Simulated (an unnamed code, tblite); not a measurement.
Cost and result up the ladder for Pd(dmpe)H2 (C6H18P2Pd) (27 atoms). Total charge 0; singlet. Geometry: PBE0-D4/def2-SVP.

| atom | x (Å) | y (Å) | z (Å) |
| --- | --- | --- | --- |
| Pd1 | 1.5701 | -1.1241 | -0.3601 |
| P2 | 0.0126 | 0.0576 | -1.6054 |
| C3 | 0.6024 | 1.6556 | -2.2843 |
| C4 | -0.9195 | -0.6519 | -3.0109 |
| C5 | -1.3454 | 0.5791 | -0.4407 |
| C6 | -0.7729 | 0.9395 | 0.9272 |
| P7 | 0.4215 | -0.3685 | 1.5058 |
| C8 | -0.6786 | -1.6015 | 2.3006 |
| C9 | 1.2243 | 0.4324 | 2.9417 |
| H10 | -0.2155 | 2.2443 | -2.7289 |
| H11 | 1.3666 | 1.4519 | -3.0483 |
| H12 | 1.0825 | 2.2381 | -1.4848 |
| H13 | -1.6861 | 0.0403 | -3.3934 |
| H14 | -1.3971 | -1.5891 | -2.6909 |
| H15 | -0.2105 | -0.8943 | -3.8155 |
| H16 | -2.0250 | -0.2865 | -0.3554 |
| H17 | -1.9360 | 1.4077 | -0.8669 |
| H18 | -1.5697 | 1.1054 | 1.6720 |
| H19 | -0.1938 | 1.8770 | 0.8648 |
| H20 | -1.3139 | -1.1497 | 3.0787 |
| H21 | -1.3126 | -2.0730 | 1.5359 |
| H22 | -0.0566 | -2.3914 | 2.7462 |
| H23 | 0.4906 | 0.8149 | 3.6687 |
| H24 | 1.8781 | -0.3024 | 3.4330 |
| H25 | 1.8561 | 1.2593 | 2.5870 |
| H26 | 2.7165 | -1.9332 | 0.3822 |
| H27 | 2.4118 | -1.7375 | -1.5582 |

The unnamed code on 6 threads of Intel Xeon on a shared host; xTB runs through tblite. Times are rough, summed over both states, and most runs start from the orbitals of an earlier one. PBE0-D4/def2-TZVP serves as the yardstick here, not as an exact answer. The other state is a doublet.

In the def2 sets Pd takes a core potential; there is no spin–orbit coupling. The xTB rows come from tblite.

Run but left out: PBE-D4/def2-TZVP (charge +1 doublet: an occupied level 0.03 eV above an empty one).

Raw xTB energies of ions are shifted by several eV.

| level | functions | wall time | vertical IE (eV) | difference from PBE0-D4/def2-TZVP (eV) |
| --- | --- | --- | --- | --- |
| GFN2-xTB | 69 | – | 11.59 | 4.12 |
| GFN1-xTB | 87 | – | 12.97 | 5.50 |
| r2SCAN-D4/def2-TZVP (with forces) | 408 | 83 s | 7.46 | -0.01 |
| PBE0-D4/def2-TZVP | 408 | 2.4 min | 7.47 | 0.00 |
